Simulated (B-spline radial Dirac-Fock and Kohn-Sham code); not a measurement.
**X-ray emission lines of Fm³⁺**

System: the Fm³⁺ ion, [Rn] 5f11, inside a Watson sphere of charge -3 and radius 2.2 Å (a model of the Madelung potential; inside it an electron's potential energy is raised by 19.6 eV).

Calculated with a radial B-spline solver, using relaxed Dirac-Fock hole states (ΔSCF) with Breit and QED corrections and a finite nucleus. A line energy is the difference of two single-hole energies; the list is a selection of electric-dipole transitions between resolved j subshells. Electron correlation is not included.

| line | energy (eV) | wavelength (Å) |
| --- | --- | --- |
| K-P3 | 141901.8 | 0.087373 |
| K-P2 | 141885.2 | 0.087383 |
| K-O3 | 141641.1 | 0.087534 |
| K-O2 | 141545.7 | 0.087593 |
| K-N3 | 140534.6 | 0.088223 |
| K-N2 | 140159.6 | 0.088459 |
| K-M3 | 136503.6 | 0.090829 |
| K-M2 | 135133.6 | 0.091749 |
| K-L3 | 121052.6 | 0.10242 |
| K-L2 | 115278.0 | 0.10755 |
| L1-P3 | 27567.3 | 0.44975 |
| L1-P2 | 27550.7 | 0.45002 |
| L1-O3 | 27306.5 | 0.45405 |
| L1-O2 | 27211.2 | 0.45564 |
| L2-P1 | 26579.6 | 0.46646 |
| L2-O4 | 26487.6 | 0.46808 |
| L1-N3 | 26200.0 | 0.47322 |
| L2-O1 | 26184.0 | 0.47351 |
| L1-N2 | 25825.1 | 0.48009 |
| L2-N4 | 25569.4 | 0.48489 |
